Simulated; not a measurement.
Starting geometry of a relaxation: TiN, multiplicity 2; pre-relaxed with PBE0/def2-TZVP. The geometry shown is the pre-relaxed one.

```xyz
2

Ti     0.0031     0.0194    -0.7710
N     -0.0031    -0.0194     0.7710
```
Charge 0, spin multiplicity 2.

Level of theory: frozen-core CCSD(T)/def2-TZVP, unrestricted as run.

The run did not converge; its last values are not results. Cause: geometry relaxation stalled after 73 steps at max|allowed force component| = 6.38e-1 eV/Å: a line search along the steepest descent rejected every trial down to a displacement of 8.9e-6 Å, where the energy changed by +1.73e-4 eV against the -1.14e-5 eV the forces predict. The energy disagrees with the forces at that scale, which further steps cannot mend.

It made 73 energy evaluations.
